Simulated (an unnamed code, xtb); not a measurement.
Molecule: SF, net charge 0, doublet state. SMILES: [S]F

Atoms: S1, F2. Bonds: S1-F2.

Optimised bond lengths (Å) and angles (degrees) at several levels: GFN-FF with xtb; GFN1-xTB with xtb; SVWN5/def2-TZVP with the unnamed code; r2SCAN/def2-TZVP with the unnamed code; PBE0/def2-TZVP with the unnamed code.

```tsv
coordinate	GFN-FF	GFN1-xTB	SVWN5/def2-TZVP	r2SCAN/def2-TZVP	PBE0/def2-TZVP
S1-F2	1.491	1.625	1.597	1.605	1.594
```
